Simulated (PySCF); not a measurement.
diphenyl-dithienylcyclopentene, open form `Cc1sc(-c2ccccc2)cc1C1=C(c2cc(-c3ccccc3)sc2C)CCC1`, neutral singlet in the gas phase. 

Z-matrix (Å, degrees):
```
C
C 1 1.3707
H 1 1.0895 2 122.75
C 1 1.4309 3 122.89 2 179.55
C 4 1.3846 1 111.78 3 -177.61
C 2 1.4633 1 128.15 3 -4.88
C 6 1.4035 2 121.77 1 154.62
C 7 1.3918 6 120.70 2 178.96
H 8 1.0930 7 119.65 6 179.78
H 7 1.0934 8 119.88 9 0.72
C 8 1.3945 9 120.08 7 179.63
H 11 1.0927 8 120.21 9 0.41
C 11 1.3953 12 120.27 8 -179.68
C 13 1.3908 11 120.39 12 179.66
H 13 1.0925 14 119.44 6 179.35
H 14 1.0927 13 119.87 15 1.43
C 4 1.4671 5 125.60 1 176.51
C 17 1.3574 4 124.97 5 -139.43
C 18 1.4695 17 124.84 4 4.73
C 19 1.3828 18 125.19 17 -131.62
C 19 1.4306 20 111.98 18 -175.32
C 21 1.3705 19 114.22 20 1.51
H 21 1.0900 22 122.95 19 -179.44
C 22 1.4636 21 128.36 23 -4.42
C 24 1.4033 22 121.75 21 152.36
C 25 1.3919 24 120.66 22 178.88
H 26 1.0929 25 119.66 24 179.76
H 25 1.0933 26 119.94 27 0.69
C 26 1.3945 27 120.07 25 179.57
H 29 1.0928 26 120.20 27 0.43
C 29 1.3951 30 120.25 26 -179.67
C 31 1.3910 29 120.36 30 179.65
H 31 1.0925 32 119.50 24 179.33
H 32 1.0928 31 119.99 33 1.51
C 20 1.4925 19 128.98 21 -178.08
H 35 1.1000 20 111.43 19 153.26
H 35 1.1003 36 107.74 20 121.24
H 35 1.1034 36 107.35 37 115.84
C 5 1.4939 4 129.47 1 -178.65
H 39 1.0990 5 111.23 4 171.55
H 39 1.1011 40 107.56 5 121.87
H 39 1.1015 40 107.48 41 115.52
C 18 1.5099 17 110.78 4 179.58
H 43 1.1006 18 113.70 17 139.46
H 43 1.1069 44 105.88 18 -119.82
C 17 1.5108 18 110.63 19 -174.42
H 46 1.1017 17 112.64 18 -139.64
H 46 1.1055 47 106.43 17 121.13
C 43 1.5319 44 113.12 45 -122.95
H 49 1.0999 43 113.40 44 86.44
H 49 1.1021 50 107.33 46 -120.40
S 5 1.7277 4 111.03 1 -1.91
S 20 1.7287 19 110.97 21 -1.11
```
Charge 0, spin multiplicity 1.

All levels are single points at this geometry (PBE0-D3(BJ)/def2-SVP); Pople sets use spherical d functions. Orbital energies aren't observables, and empty levels follow the basis.

PBE-D3(BJ)/def2-SVP in PySCF gives HOMO (eV) = -4.73.

Q: Estimate the HOMO (eV) from each of these levels: B3LYP-D3(BJ)/def2-SVP in PySCF; CAM-B3LYP-D3(BJ)/def2-SVP in PySCF; B3LYP/6-31G* in PySCF; PBE/6-31G* in PySCF; HF/6-31G* in PySCF.

A: 
```
level                               HOMO (eV)
----------------------------------  ---------
B3LYP-D3(BJ)/def2-SVP in PySCF          -5.39
CAM-B3LYP-D3(BJ)/def2-SVP in PySCF      -6.68
B3LYP/6-31G* in PySCF                   -5.19
PBE/6-31G* in PySCF                     -4.52
HF/6-31G* in PySCF                      -7.17
```
